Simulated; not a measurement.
Db2+, configuration [Rn] 5f14 6d2 7s1 (the NIST ground configuration). Method: scalar-relativistic Kohn-Sham, PBE, spin-unpolarised, spherical densities, finite nucleus; Fermi nuclear charge, rms radius 5.96 fm (estimated from 0.836 A^(1/3) + 0.57 fm); computed with a radial shooting solver on a logarithmic mesh with Libxc functionals.

Radial electron density D(r) = 4 pi r^2 rho(r):

r (bohr),D(r) (e/bohr)
0.0006531,28.34
0.0007603,33.83
0.0008922,40.55
0.001039,47.91
0.001219,56.75
0.001419,66.20
0.001665,77.22
0.001939,88.59
0.002275,101.3
0.002648,113.6
0.003108,126.4
0.003618,137.7
0.004212,147.5
0.004943,155.1
0.005754,159.2
0.006753,159.6
0.007861,156.4
0.009226,150.2
0.01074,143.2
0.0126,137.7
0.01467,137.2
0.01722,144.3
0.02004,158.8
0.02352,180.0
0.02738,200.2
0.03188,213.3
0.03741,213.5
0.04355,200.5
0.05111,181.4
0.0595,170.6
0.06982,176.8
0.08129,195.7
0.09539,211.7
0.111,205.5
0.1303,176.4
0.1517,148.0
0.1766,140.6
0.2073,154.1
0.2413,161.6
0.2831,141.6
0.3296,103.8
0.3868,71.27
0.4503,60.75
0.5285,61.68
0.6152,59.35
0.722,49.34
0.8405,37.60
0.9863,27.44
1.148,20.19
1.337,14.27
1.569,9.149
1.826,5.561
2.143,3.166
2.495,1.860
2.928,1.054
3.408,0.5668
4,0.2497
4.656,0.09174
5.464,0.02372
6.361,0.004668
7.465,0.0005589

D(r) has 5 maxima, at r = 0.00633, 0.0345, 0.0993, 0.236, 0.546 bohr, and minima at 0.0138, 0.0614, 0.171, 0.465 bohr, inside which lie 1.79, 10.66, 30.32, 63.03 electrons.

Run time: the calculation behind this took 0.28 s on one thread (processor not recorded).
